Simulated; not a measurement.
Reactions of CH3FOTe (`OC(F)[TeH]`).

Isolated molecules relaxed with PBE0-D4/def2-TZVP; ΔE leaves out vibrations. CCSD(T)/CBS adds triple-zeta CCSD(T) − MP2 to the extrapolated MP2 energy (def2 sets, frozen cores). This one scheme is used for every species. Functionals use def2-TZVPP. B3LYP here is the variant with VWN-RPA as its local correlation; programs differ in this. def2 core potentials past Kr. For As, Ge, Te outer-core shells are correlated without core-valence functions, which leaves a few kJ/mol of doubt a bond. Scalar relativity is left out up to krypton. Each species was taken in one conformer, which may not be the lowest.

```tsv
reaction	B3LYP-D4 (kcal/mol)	PBE-D4 (kcal/mol)	B2PLYP (kcal/mol)
`OC(F)[TeH]` + `[OH][GeH3]` → `OC(F)[O][GeH3]` + H₂Te	-7.7	-5.8	-8.0
`OC(F)[TeH]` + `BC=O` → `O=CB[TeH]` + `OCF`	-29.4	-28.3	-30.2
`OC(F)[TeH]` + `C#CS` → `SC#C[TeH]` + `OCF`	-6.5	-5.9	-7.6
`OC(F)[TeH]` + `C[SiH](O)F` → `C[Si](O)(F)[TeH]` + `OCF`	-24.9	-24.7	-24.8
`OC(F)[TeH]` + `CC(O)O` → `CC(O)(O)[TeH]` + `OCF`	0.6	0.7	1.2
`OC(F)[TeH]` + `CN[AsH]N` → `N[AsH][TeH]` + `CNC(O)F`	-27.0	-26.4	-26.6
`OC(F)[TeH]` + NH₃ → `NC(F)[TeH]` + H₂O	0.1	0.1	0.3
`OC(F)[TeH]` + `C[SiH2]O` → `O[SiH2]C[TeH]` + `OCF`	-3.0	-1.9	-3.1
```

Give the CCSD(T)/CBS values in the same order. (Estimate.)

The calculation gave: -7.1, -31.0, -6.6, -25.7, 0.3, -26.3, -0.8, -5.0 kcal/mol.

Largest T1 diagnostic: 0.021, for `BC=O`.

Wall-clock times of runs on species here (3 to 11 atoms): PBE-D4/def2-TZVPP single point (21 runs), 0.25 to 4.7 s each; CCSD(T)/def2-TZVPP single point (21 runs), 0.3 s to 6.5 min each. They ran on 2 to 4 threads of various AMD EPYC, Arm Neoverse and Intel Xeon processors (where recorded). Some hosts were shared with other jobs. The program was a development build.
